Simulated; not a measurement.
Relaxation of HfH2(OH)2 (start shape: seesaw, trans H/H). Method: B3LYP (VWN5)/def2-TZVP with def2 ECPs, restricted.

Input:
```yaml
crystal:
  periodic: [false, false, false]
  atoms:
    - { symbol: Hf, position_ang: [-0.367, -0.6357, 0.0] }
    - { symbol: H, position_ang: [-0.367, -0.6357, 2.0207] }
    - { symbol: H, position_ang: [-0.367, -0.6357, -2.0207] }
    - { symbol: O, position_ang: [1.997, -0.6357, 0.0] }
    - { symbol: H, position_ang: [2.407, -0.6357, 0.8791] }
    - { symbol: O, position_ang: [-1.549, 1.4116, 0.0] }
    - { symbol: H, position_ang: [-1.754, 1.7667, -0.8791] }
basis:
  gaussian: { orbitals: def2-TZVP }
hamiltonian:
  xc: b3lyp5
magnetization:
  spin_polarized: false
relax:
  f_tol: 0.004
  max_steps: 150
  escape_saddle: false
```

Output:

```
[...]
relax step   3: F+E_penalty+E_count = -5466.99323963 eV  Δ(F+E_penalty+E_count) = -1.332e0 eV  max|allowed force component| = 1.565e0 eV/Å  Δτ_max = 0.2000 Å  (41 SCF iters, accepted)
these checks for a lower state are left out or cut short: starts, cluster_reference, orbital_swaps, neighbouring_geometries, increment
integrals: 0.04 GiB planned
851 factors; their error is unknown
mean field: 0.40 GiB planned
mean field -5467.50036952 eV, -200.9269325749 hartree, gradient 1.4e-5 eV, S^2 0.000000; 0 other end points of the search recorded, 0 dependent functions left out
the calculation of the forces begins
reference -5467.50062560 eV, -200.9269419857 hartree; 16, 16 occupied and 110, 110 virtual orbitals, 851 factors
relax step   4: F+E_penalty+E_count = -5467.50036952 eV  Δ(F+E_penalty+E_count) = -5.071e-1 eV  max|allowed force component| = 7.400e-1 eV/Å  Δτ_max = 0.1948 Å  (36 SCF iters, accepted)
these checks for a lower state are left out or cut short: starts, cluster_reference, orbital_swaps, neighbouring_geometries, increment
integrals: 0.04 GiB planned
851 factors; their error is unknown
mean field: 0.40 GiB planned
mean field -5467.82946679 eV, -200.9390266766 hartree, gradient 1.4e-5 eV, S^2 0.000000; 0 other end points of the search recorded, 0 dependent functions left out
the calculation of the forces begins
reference -5467.82972370 eV, -200.9390361178 hartree; 16, 16 occupied and 110, 110 virtual orbitals, 851 factors
relax step   5: F+E_penalty+E_count = -5467.82946679 eV  Δ(F+E_penalty+E_count) = -3.291e-1 eV  max|allowed force component| = 4.409e-1 eV/Å  Δτ_max = 0.1949 Å  (35 SCF iters, accepted)
these checks for a lower state are left out or cut short: starts, cluster_reference, orbital_swaps, neighbouring_geometries, increment
integrals: 0.04 GiB planned
851 factors; their error is unknown
mean field: 0.40 GiB planned
mean field -5468.03268872 eV, -200.9464949449 hartree, gradient 1.2e-5 eV, S^2 0.000000; 0 other end points of the search recorded, 0 dependent functions left out
the calculation of the forces begins
reference -5468.03294835 eV, -200.9465044859 hartree; 16, 16 occupied and 110, 110 virtual orbitals, 851 factors
relax step   6: F+E_penalty+E_count = -5468.03268872 eV  Δ(F+E_penalty+E_count) = -2.032e-1 eV  max|allowed force component| = 5.450e-1 eV/Å  Δτ_max = 0.1700 Å  (36 SCF iters, accepted)
these checks for a lower state are left out or cut short: starts, cluster_reference, orbital_swaps, neighbouring_geometries, increment
integrals: 0.04 GiB planned
851 factors; their error is unknown
mean field: 0.40 GiB planned
mean field evaluation 64: about -5468.1466 eV, gradient 8.8e-3 eV
mean field -5468.15868380 eV, -200.9511251787 hartree, gradient 1.0e-5 eV, S^2 0.000000; 0 other end points of the search recorded, 0 dependent functions left out
the calculation of the forces begins
reference -5468.15894466 eV, -200.9511347650 hartree; 16, 16 occupied and 110, 110 virtual orbitals, 851 factors
relax step   7: F+E_penalty+E_count = -5468.15868380 eV  Δ(F+E_penalty+E_count) = -1.260e-1 eV  max|allowed force component| = 1.485e-1 eV/Å  Δτ_max = 0.1885 Å  (35 SCF iters, accepted)
these checks for a lower state are left out or cut short: starts, cluster_reference, orbital_swaps, neighbouring_geometries, increment
integrals: 0.04 GiB planned
851 factors; their error is unknown
mean field: 0.40 GiB planned
mean field -5468.18989572 eV, -200.9522721956 hartree, gradient 1.1e-5 eV, S^2 0.000000; 0 other end points of the search recorded, 0 dependent functions left out
the calculation of the forces begins
reference -5468.19015653 eV, -200.9522817799 hartree; 16, 16 occupied and 110, 110 virtual orbitals, 851 factors
relax step   8: F+E_penalty+E_count = -5468.18989572 eV  Δ(F+E_penalty+E_count) = -3.121e-2 eV  max|allowed force component| = 2.437e-1 eV/Å  Δτ_max = 0.0781 Å  (36 SCF iters, accepted)
these checks for a lower state are left out or cut short: starts, cluster_reference, orbital_swaps, neighbouring_geometries, increment
integrals: 0.04 GiB planned
851 factors; their error is unknown
mean field: 0.40 GiB planned
mean field -5468.23855935 eV, -200.9540605510 hartree, gradient 9.1e-6 eV, S^2 0.000000; 0 other end points of the search recorded, 0 dependent functions left out
the calculation of the forces begins
reference -5468.23882166 eV, -200.9540701906 hartree; 16, 16 occupied and 110, 110 virtual orbitals, 851 factors
relax step   9: F+E_penalty+E_count = -5468.23855935 eV  Δ(F+E_penalty+E_count) = -4.866e-2 eV  max|allowed force component| = 8.934e-2 eV/Å  Δτ_max = 0.2000 Å  (35 SCF iters, accepted)
these checks for a lower state are left out or cut short: starts, cluster_reference, orbital_swaps, neighbouring_geometries, increment
integrals: 0.04 GiB planned
851 factors; their error is unknown
mean field: 0.40 GiB planned
mean field -5468.24330699 eV, -200.9542350235 hartree, gradient 1.8e-5 eV, S^2 0.000000; 0 other end points of the search recorded, 0 dependent functions left out
the calculation of the forces begins
reference -5468.24356849 eV, -200.9542446333 hartree; 16, 16 occupied and 110, 110 virtual orbitals, 851 factors
relax step  10: F+E_penalty+E_count = -5468.24330699 eV  Δ(F+E_penalty+E_count) = -4.748e-3 eV  max|allowed force component| = 2.180e-1 eV/Å  Δτ_max = 0.0784 Å  (30 SCF iters, accepted)
these checks for a lower state are left out or cut short: starts, cluster_reference, orbital_swaps, neighbouring_geometries, increment
integrals: 0.04 GiB planned
851 factors; their error is unknown
mean field: 0.40 GiB planned
mean field evaluation 96: about -5468.2447 eV, gradient 4.2e-5 eV
mean field -5468.24470759 eV, -200.9542864947 hartree, gradient 8.8e-6 eV, S^2 0.000000; 0 other end points of the search recorded, 0 dependent functions left out
the calculation of the forces begins
reference -5468.24496946 eV, -200.9542961181 hartree; 16, 16 occupied and 110, 110 virtual orbitals, 851 factors
relax step  11: F+E_penalty+E_count = -5468.24470759 eV  Δ(F+E_penalty+E_count) = -1.401e-3 eV  max|allowed force component| = 1.446e-2 eV/Å  Δτ_max = 0.0220 Å  (31 SCF iters, accepted)
these checks for a lower state are left out or cut short: starts, cluster_reference, orbital_swaps, neighbouring_geometries, increment
integrals: 0.04 GiB planned
851 factors; their error is unknown
mean field: 0.40 GiB planned
mean field -5468.24473888 eV, -200.9542876443 hartree, gradient 8.8e-6 eV, S^2 0.000000; 0 other end points of the search recorded, 0 dependent functions left out
the calculation of the forces begins
reference -5468.24500071 eV, -200.9542972664 hartree; 16, 16 occupied and 110, 110 virtual orbitals, 851 factors
relax step  12: F+E_penalty+E_count = -5468.24473888 eV  Δ(F+E_penalty+E_count) = -3.128e-5 eV  max|allowed force component| = 2.957e-2 eV/Å  Δτ_max = 0.0095 Å  (32 SCF iters, accepted)
these checks for a lower state are left out or cut short: starts, cluster_reference, orbital_swaps, neighbouring_geometries, increment
integrals: 0.04 GiB planned
851 factors; their error is unknown
mean field: 0.40 GiB planned
mean field -5468.24476966 eV, -200.9542887757 hartree, gradient 8.8e-6 eV, S^2 0.000000; 0 other end points of the search recorded, 0 dependent functions left out
the calculation of the forces begins
reference -5468.24503150 eV, -200.9542983979 hartree; 16, 16 occupied and 110, 110 virtual orbitals, 851 factors
relax step  13: F+E_penalty+E_count = -5468.24476966 eV  Δ(F+E_penalty+E_count) = -3.079e-5 eV  max|allowed force component| = 2.223e-3 eV/Å  Δτ_max = 0.0025 Å  (33 SCF iters, accepted)
integrals: 0.04 GiB planned
851 factors; their error is unknown
mean field: 0.40 GiB planned
mean field evaluation 128: about -5468.2448 eV, gradient 3.1e-3 eV
mean field -5468.24476966 eV, -200.9542887757 hartree, gradient 4.9e-5 eV, S^2 0.000000; 1 other end points of the search recorded, 0 dependent functions left out
the calculation of the forces begins
reference -5468.24503150 eV, -200.9542983979 hartree; 16, 16 occupied and 110, 110 virtual orbitals, 851 factors
Total energy: -5468.24503150 eV, -200.9542983979 hartree
Atom 0 at    -0.226648    -0.392591    -0.000002 Å, force     0.001191     0.002070     0.000022 eV/Å
Atom 1 at    -1.009927    -1.189516     1.496807 Å, force    -0.000426    -0.000589     0.000192 eV/Å
Atom 2 at    -0.525174    -1.469389    -1.496810 Å, force    -0.000297    -0.000670    -0.000206 eV/Å
Atom 3 at     1.667773    -0.341817     0.302063 Å, force     0.000459    -0.002223     0.000230 eV/Å
Atom 4 at     2.576416    -0.074364     0.424158 Å, force     0.001070     0.000800     0.000108 eV/Å
Atom 5 at    -1.129874     1.273420    -0.302060 Å, force    -0.002153    -0.000715    -0.000239 eV/Å
Atom 6 at    -1.352566     2.194057    -0.424156 Å, force     0.000157     0.001327    -0.000106 eV/Å
Dipole moment:     0.343559     0.595055    -0.000002 e Å
```

Vibrations at the relaxed geometry, end of the output:

```
the calculation of the forces begins
reference -5468.24502779 eV, -200.9542982616 hartree; 16, 16 occupied and 110, 110 virtual orbitals, 851 factors
Total energy: -5468.24503167 eV, -200.9542984042 hartree
Atom 0 at    -0.226648    -0.392591    -0.000002 Å, force     0.001195     0.002069     0.000000 eV/Å
Atom 1 at    -1.009927    -1.189516     1.496807 Å, force    -0.000430    -0.000590     0.000199 eV/Å
Atom 2 at    -0.525174    -1.469389    -1.496810 Å, force    -0.000296    -0.000667    -0.000199 eV/Å
Atom 3 at     1.667773    -0.341817     0.302063 Å, force     0.000457    -0.002223     0.000228 eV/Å
Atom 4 at     2.576416    -0.074364     0.424158 Å, force     0.001070     0.000800     0.000110 eV/Å
Atom 5 at    -1.129874     1.273420    -0.302060 Å, force    -0.002154    -0.000716    -0.000228 eV/Å
Atom 6 at    -1.352566     2.194057    -0.424156 Å, force     0.000158     0.001327    -0.000110 eV/Å
Dipole moment:     0.343558     0.595055     0.000001 e Å
Vibrations: 151.61 256.10 266.77 290.33 323.00 351.75 530.80 537.98 623.43 710.64 718.67 1670.38 1705.54 3947.48 3950.17 cm⁻¹, zero-point energy 0.994021 eV
```

Outcome: the intended bonds are there, in a shape that is tetrahedral; minimum. Spin–orbit coupling is left out, which matters for heavy atoms. Bonds are judged by distance (1.2 times the sum of covalent radii, 1.32 for bridging hydrogen, 1.5 where pieces are held stiffly; atoms across a flat four-ring of two O, N, S or halogen bridges, and doubly bridged s-block atoms, are not joined).
